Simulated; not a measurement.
A set of 12 reactions (isomerisation), with CCSD(T)/CBS values in kJ/mol:

```csv
reaction,ΔE
`CBC(N)C#N` → `BN/C=N/C=C`,-32.4
`CNC1(O)C=N1` → `N/C=C(\N)C=O`,-165.2
`O[SiH](O)/C=C/[SiH3]` → `C=C[SiH2][SiH](O)O`,16.8
`O[SiH2]O[Si](F)(Cl)Cl` → `O[SiH](O)[Si](F)(Cl)Cl`,148.2
`COCCC#N` → `CCN=C=CO`,105.1
`[AlH2][SiH]([SiH3])CCl` → `C[SiH](Cl)[SiH2][AlH2]`,-183.9
`C=C1[SiH2]C1=O` → `C#CC(=O)[SiH3]`,-28.0
`CC[N](CC)[Hf]([OH])([Cl])[N](C)C` → `CC[O][Hf]([Cl])([N](C)C)[N](C)C`,42.1
`[BH2][Al]([Cl])[CH2]OC` → `C[CH]([AlH2])B(O)Cl`,-278.7
`C=[C]1O[CH2][AlH]1` → `O=[C]1C[CH2][AlH]1`,-67.2
`OC1(F)C=C1` → `C#COCF`,35.1
`[CH3][AlH][SiH2]CF` → `[CH3][Al]([F])[CH2][SiH3]`,-303.6
```

Program: an electronic-structure code. Geometries: PBE0-D4/def2-TZVP. ΔE: electronic, gas phase. CCSD(T)/CBS adds triple-zeta CCSD(T) − MP2 to the extrapolated MP2 energy (def2 sets, frozen cores). Double bonds are as drawn, so ΔE can hold a change between cis and trans. Functionals use def2-TZVPP. B3LYP here is the variant with VWN-RPA as its local correlation; programs differ in this. def2 core potentials past Kr. For Hf outer-core shells are correlated without core-valence functions, which leaves a few kJ/mol of doubt a bond. One conformer a species, not always the lowest. Close contacts that the SMILES don't draw, and that count in the energies: Cl···Al 2.56 Å in `[AlH2][SiH]([SiH3])CCl`; Al···Cl 2.52 Å in `C[SiH](Cl)[SiH2][AlH2]`; Cl···Al 2.56 Å in `C[CH]([AlH2])B(O)Cl`; Al···O 2.41 Å in `C=[C]1O[CH2][AlH]1`.

Give the mean, mean absolute and largest difference (level minus CCSD(T)/CBS, kJ/mol) for: B3LYP-D4, ωB97M-V, r2SCAN, PBE0, B3LYP, HF/def2-TZVPP, SCS-MP2/def2-TZVPP, CCSD/def2-TZVPP, HF/def2-QZVPP, MP2/def2-QZVPP, SCS-MP2/def2-QZVPP, HF/CBS(def2), MP2/CBS(def2), CCSD/CBS(def2). (An estimate is asked.)

Computed: 
| level | mean | mean absolute | largest |
| --- | --- | --- | --- |
| B3LYP-D4 | -5.8 | 11.4 | -31.7 |
| ωB97M-V | -0.2 | 4.4 | 8.2 |
| r2SCAN | -4.2 | 11.8 | 25.6 |
| PBE0 | -3.0 | 13.2 | 29.0 |
| B3LYP | -6.1 | 13.1 | -31.8 |
| HF/def2-TZVPP | -1.0 | 17.7 | 38.4 |
| SCS-MP2/def2-TZVPP | 0.6 | 8.1 | 17.8 |
| CCSD/def2-TZVPP | 1.3 | 5.4 | 11.4 |
| HF/def2-QZVPP | -1.0 | 18.0 | 38.3 |
| MP2/def2-QZVPP | -1.5 | 7.8 | -20.0 |
| SCS-MP2/def2-QZVPP | 0.1 | 7.1 | 13.7 |
| HF/CBS(def2) | -1.0 | 18.1 | 38.2 |
| MP2/CBS(def2) | -1.7 | 7.7 | -21.1 |
| CCSD/CBS(def2) | 0.7 | 3.2 | 7.0 |

The largest T1 diagnostic in the set is 0.018, for `C=C1[SiH2]C1=O` (customary mark 0.02).

CCSD(T)/CBS is a level of theory with its own doubt, and the functionals carry their triple-zeta basis error, so these figures describe this set and don't rank the functionals.

Wall-clock times of runs on species here (8 to 28 atoms): PBE0-D4/def2-TZVPP single point (24 runs), 1.7 to 29 s each on 2 to 11 threads, plus one NVIDIA H100 GPU for 8 of the runs; B97M-V/def2-TZVPP single point (10 runs), 3.2 to 15 s each on 2 to 11 threads, plus one NVIDIA H100 GPU for 2 of the runs; PBE0-D4/def2-TZVP relaxation (24 runs), 16 s to 5.7 min each on 2 to 11 threads, plus one NVIDIA H100 GPU for 8 of the runs; PBE0-D4/def2-TZVP vibrational analysis (8 runs), 89 s to 4 min each on 2 to 4 threads. They ran on various AMD EPYC, Arm Neoverse and Intel Xeon processors (where recorded). Some hosts and some GPUs were shared with other jobs. The program was a development build.
